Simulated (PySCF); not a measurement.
Level of theory: PBE-D3(BJ)/def2-SVP (PySCF). All species are isolated molecules in the gas phase. Excitations are Tamm–Dancoff values on a coarser integration grid. The basis has no diffuse functions, so Rydberg states are missing or too high.

Reference species: perfluorooctasilacubane Si8F8 `F[Si]12[Si]3(F)[Si]4(F)[Si]1(F)[Si]1(F)[Si]2(F)[Si]3(F)[Si]41F` (neutral, multiplicity 1).

The HOMO–LUMO gap comes out as 2.20 eV. The S1 oscillator strength comes out as 0.000 and the S1 excitation (TDA) is 2.35 eV.

After one change: the HOMO–LUMO gap rises by 1.59 eV; the S1 oscillator strength is nearly the same; the S1 excitation (TDA) rises by 1.58 eV.

**Question.** Which change was made? The new species is one of these.
(A) perfluorocubane C8F8 `FC12C3(F)C4(F)C1(F)C1(F)C2(F)C3(F)C41F`
(B) Ge8F8 cube `[F][Ge]12[Ge]3([F])[Ge]4([F])[Ge]1([F])[Ge]1([F])[Ge]2([F])[Ge]3([F])[Ge]41[F]`
(C) Si8Cl8 cube `Cl[Si]12[Si]3(Cl)[Si]4(Cl)[Si]1(Cl)[Si]1(Cl)[Si]2(Cl)[Si]3(Cl)[Si]41Cl`

**Answer.** A, perfluorocubane C8F8 `FC12C3(F)C4(F)C1(F)C1(F)C2(F)C3(F)C41F`
